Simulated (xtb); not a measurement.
Harmonic IR lines of one isomer of C$_{10}$H$_{9}$N, unscaled. Level of theory: GFN2-xTB run with xtb.

wavenumber (cm⁻¹): 221 (w), 428 (w), 553 (w), 602 (w), 794 (vw), 821 (s), 990 (m), 1026 (w), 1065 (w), 1092 (w), 1246 (w), 1351 (w), 1370 (w), 1400 (w), 1457 (m), 1484 (w), 1492 (w), 1502 (w), 1565 (vs), 1587 (m), 3003 (m), 3013 (m), 3045 (vs), 3071 (m), 3076 (m), 3083 (vs), 3090 (vs), 3109 (m)

Which structure gives these lines?
A) `Cc1cccc2ncccc12`
B) `Cc1cnc2ccccc2c1`
C) `Cc1cccc2cccnc12`
D) `Cc1ccnc2ccccc12`

A, `Cc1cccc2ncccc12`
